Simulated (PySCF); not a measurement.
Order these species by their calculated properties.

Species are written as SMILES; each is one conformer at its optimised geometry, gas phase, non-relativistic unless stated; the electronic structure was computed with PySCF and density fitting.

Dipoles, sizes and rotational constants follow the conformer. The torsions of the flexible species, by atom-mapped SMILES:
- `[CH3:1][C:2](=[O:3])[c:4]1[cH:5][cH:6][s:7][cH:8]1`: C1–C2–C4–C5 0°
- `[CH3:1][C:2]#[C:3][P:4]([CH3:5])[c:6]1[cH:7][cH:8][cH:9][s:10]1`: C3–P4–C6–C7 44°
- `[CH3:1][C:2](=[O:3])[c:4]1[cH:5][cH:6][cH:7][c:8]([O:9][SiH3:10])[cH:11]1`: C1–C2–C4–C5 -11°, C7–C8–O9–Si10 -179°
- `[CH3:1][N:2]([CH3:3])[SiH2:4][SiH2:5][SiH2:6][F:7]`: C1–N2–Si4–Si5 -160°, N2–Si4–Si5–Si6 148°, Si4–Si5–Si6–F7 17°
- `[CH3:1][C:2]#[C:3][P:4]([CH3:5])[c:6]1[cH:7][cH:8][s:9][cH:10]1`: C3–P4–C6–C7 56°
- `[CH3:1][CH:2]([CH3:3])[C@@H:4]1[CH2:5][PH2+:6][C@@H:7]1[CH3:8]`: C1–C2–C4–C5 47°
- `[CH:1]#[C:2]/[CH:3]=[CH:4]\[c:5]1[cH:6][s:7][cH+:8][s:9]1`: C3–C4–C5–C6 0°
- `[O:1]=[CH:2][c:3]1[cH:4][cH:5][c:6]([C:7](=[O:8])[F:9])[cH:10][cH:11]1`: O1–C2–C3–C4 0°, C5–C6–C7–O8 180°
- `[CH2:1]=[C:2]([CH2:3][F:4])[C:5](=[O:6])[O-:7]`: C1–C2–C3–F4 0°, C1–C2–C5–O6 0°
- `[O-:1][CH2:2][CH2:3][C:4]([F:5])([F:6])[C:7]([F:8])([F:9])[F:10]`: O1–C2–C3–C4 -69°, C2–C3–C4–F5 173°, C3–C4–C7–F8 46°

(1) Rank by dipole moment, lowest first (PBE0/pcSseg-1 at GFN2-xTB geometries).
A. `CC(=O)c1cccc(O[SiH3])c1`
B. `CC#CP(C)c1ccsc1`
C. `CC#CP(C)c1cccs1`
D. `O=C(c1ccsc1)C`
E. `CN(C)[SiH2][SiH2][SiH2]F`

(2) Rank by HOMO energy, highest first (PBE0/pcSseg-1 at GFN2-xTB geometries).
A. `CN(C)[SiH2][SiH2][SiH2]F`
B. `CC(=O)C1=CC=CC(O[SiH3])=C1`
C. `[C@@H]1([PH2+]C[C@H]1C(C)C)C`
D. `CC#CP(C)C1=CC=CS1`
E. `C#C/C=C\c1cs[cH+]s1`
F. `O=Cc1ccc(C(=O)F)cc1`

(3) By how much do the two ends of that ranking differ?

(4) Rank by smallest rotational constant, lowest first (GFN2-xTB).
A. `[O-]CCC(F)(F)C(F)(F)F`
B. `C=C(CF)C(=O)[O-]`
C. `[SiH2]([SiH2]N(C)C)[SiH2]F`
D. `C#C/C=C\c1cs[cH+]s1`

(5) Rank by HOMO–LUMO gap, highest first (PBE0/pcSseg-1 at GFN2-xTB geometries).
A. `CC(C)[C@@H]1C[PH2+][C@@H]1C`
B. `C#C/C=C\c1cs[cH+]s1`
C. `CC#CP(C)c1cccs1`
D. `c1cc(C(=O)C)cs1`

## Answers

(1) B (1.72 D), C (1.99 D), A (2.24 D), E (2.41 D), D (3.15 D).

(2) D (-6.21 eV), A (-6.41 eV), B (-7.01 eV), F (-8.10 eV), E (-11.15 eV), C (-13.02 eV).

(3) By 6.81 eV, between `CC#CP(C)c1cccs1` and `CC(C)[C@@H]1C[PH2+][C@@H]1C`.

(4) C (0.522 GHz), D (0.612 GHz), A (1.027 GHz), B (1.371 GHz).

(5) A (7.64 eV), D (5.81 eV), C (5.70 eV), B (3.60 eV).

Time and hardware: 10 timed runs behind this (PBE0/pcSseg-1 NMR shielding; inputs of 11 to 24 atoms) took 11 s to 3.4 min of wall time each (median 49 s), on one thread of various AMD EPYC and Arm Neoverse processors (where recorded). Some hosts were shared, so the times are rough.
